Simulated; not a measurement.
A set of 12 reactions (redistribution), with CCSD(T)/CBS values in kJ/mol:

```json
{"reaction": "`BB[SiH3]` + `C=CN(C)[SiH3]` → `BN([SiH3])C=C` + `CB[SiH3]`", "ΔE": "-197.0"}
{"reaction": "`[Cl][Al]1[CH2][NH]1` + `BBN` → `[BH2][Al]1[CH2][NH]1` + `NBCl`", "ΔE": "60.3"}
{"reaction": "`CC[N](C)[Hf]([OH])([OH])[F]` + `CC[N](C)[GaH][Cl]` → `CC[N](C)[Hf]([OH])([OH])[N](C)CC` + `[F][GaH][Cl]`", "ΔE": "89.4"}
{"reaction": "`C[N](C)[Y]([OH])[OH]` + `[O]=[Mo](=[O])([F])[Cl]` → `[OH][Y]([OH])[Cl]` + `C[N](C)[Mo](=[O])(=[O])[F]`", "ΔE": "-125.4"}
{"reaction": "`CB(S)CCl` + `C#[C][Al]([OH])[OH]` → `C#CB(C)CCl` + `[OH][Al]([OH])[SH]`", "ΔE": "-2.5"}
{"reaction": "`[F][Ti]([SH])([Cl])[Cl]` + `O[SiH](O)N[SiH](O)Cl` → `[OH][Ti]([F])([SH])[Cl]` + `O[Si@@H](Cl)N[Si@@H](O)Cl`", "ΔE": "26.7"}
{"reaction": "`CS[SiH](O)F` + `B[O][GeH3]` → `O[SiH](F)[O][GeH3]` + `BSC`", "ΔE": "-37.7"}
{"reaction": "`B[SiH2][SiH](C)F` + `OBCCO` → `BCCBO` + `C[SiH](F)[SiH2]O`", "ΔE": "-166.8"}
{"reaction": "`O[Si@@H](F)N[Si@@H](O)F` + `B[Si](O)(F)F` → `B[SiH](O)F` + `O[SiH](F)N[Si](O)(F)F`", "ΔE": "10.2"}
{"reaction": "`[CH3][Ge]([CH3])([CH3])[CH3]` + `BCBO` → `[CH3][GeH]([CH3])[CH3]` + `BCB(C)O`", "ΔE": "-16.9"}
{"reaction": "`[CH3][AlH][SiH2]S` + `NCOC[SiH3]` → `NC[SiH2]S` + `[CH3][AlH][O]C[SiH3]`", "ΔE": "-175.1"}
{"reaction": "`O[Si@@H](F)N[Si@@H](O)F` + `C[SiH](N)CN` → `C[Si@H](O)N[Si@@H](O)F` + `NC[SiH](N)F`", "ΔE": "-5.2"}
```

Computed with an electronic-structure code on PBE0-D4/def2-TZVP structures; ΔE is electronic, products minus reactants. CBS: MP2 limit from def2 TZ/QZ plus the TZ coupled-cluster correction, frozen cores. This one scheme is used for every species. DFT in def2-TZVPP. B3LYP here is the variant with VWN-RPA as its local correlation; programs differ in this. def2 core potentials past Kr. For Ga, Ge, Hf, Mo, Ti, Y outer-core shells are correlated without core-valence functions, which leaves a few kJ/mol of doubt a bond. Scalar relativity is left out up to krypton. One conformer a species, not always the lowest.

Q: Give the mean, mean absolute and largest difference (level minus CCSD(T)/CBS, kJ/mol) for: PBE-D4, B3LYP-D4, B2PLYP, PBE, r2SCAN, PBE0, B3LYP, HF/def2-TZVPP, MP2/def2-TZVPP, SCS-MP2/def2-TZVPP, MP2/def2-QZVPP, SCS-MP2/def2-QZVPP, HF/CBS(def2), CCSD/CBS(def2). (Best estimate.)

A: Computed: 
```json
{"level": "PBE-D4", "mean": "4.3", "mean absolute": "8.6", "largest": "20.3"}
{"level": "B3LYP-D4", "mean": "0.6", "mean absolute": "2.3", "largest": "9.0"}
{"level": "B2PLYP", "mean": "0.7", "mean absolute": "2.2", "largest": "7.7"}
{"level": "PBE", "mean": "4.8", "mean absolute": "9.1", "largest": "21.5"}
{"level": "r2SCAN", "mean": "1.6", "mean absolute": "3.6", "largest": "12.5"}
{"level": "PBE0", "mean": "2.9", "mean absolute": "6.1", "largest": "17.9"}
{"level": "B3LYP", "mean": "1.3", "mean absolute": "3.2", "largest": "9.1"}
{"level": "HF/def2-TZVPP", "mean": "-3.3", "mean absolute": "5.2", "largest": "-16.6"}
{"level": "MP2/def2-TZVPP", "mean": "-0.6", "mean absolute": "4.9", "largest": "13.8"}
{"level": "SCS-MP2/def2-TZVPP", "mean": "-0.5", "mean absolute": "3.8", "largest": "12.2"}
{"level": "MP2/def2-QZVPP", "mean": "-0.8", "mean absolute": "4.9", "largest": "-12.8"}
{"level": "SCS-MP2/def2-QZVPP", "mean": "-0.8", "mean absolute": "4.0", "largest": "10.2"}
{"level": "HF/CBS(def2)", "mean": "-3.6", "mean absolute": "5.6", "largest": "-14.9"}
{"level": "CCSD/CBS(def2)", "mean": "-0.8", "mean absolute": "1.7", "largest": "-5.1"}
```

The largest T1 diagnostic in the set is 0.026, for `[F][Ti]([SH])([Cl])[Cl]` (customary mark 0.02).

CCSD(T)/CBS is a level of theory with its own doubt, and the functionals carry their triple-zeta basis error, so these figures describe this set and don't rank the functionals.

Wall times of runs on species here (4 to 29 atoms): PBE-D4/def2-TZVPP single point (47 runs), 0.95 to 13 s each on 2 to 11 threads, plus one NVIDIA H100 GPU for 12 of the runs; PBE0-D4/def2-TZVPP single point (47 runs), 1.1 to 16 s each on 2 to 11 threads, plus one NVIDIA H100 GPU for 12 of the runs; CCSD(T)/def2-QZVPP single point (2 runs), 7.5 to 20 s each on one NVIDIA H100 GPU, with 2 threads; MP2/def2-QZVPP single point (45 runs), 4.1 to 74 s each on 2 to 11 threads, plus one NVIDIA H100 GPU for 13 of the runs; CCSD(T)/def2-TZVPP single point (47 runs), 4.9 s to 17 min each on 2 to 11 threads, plus one NVIDIA H100 GPU for 14 of the runs; PBE0-D4/def2-TZVP vibrational analysis (26 runs), 33 s to 11 min each on 2 to 4 threads, plus one NVIDIA H100 GPU for 3 of the runs. They ran on various AMD EPYC, Arm Neoverse and Intel Xeon processors (where recorded). Some hosts and some GPUs were shared with other jobs. The program was a development build.
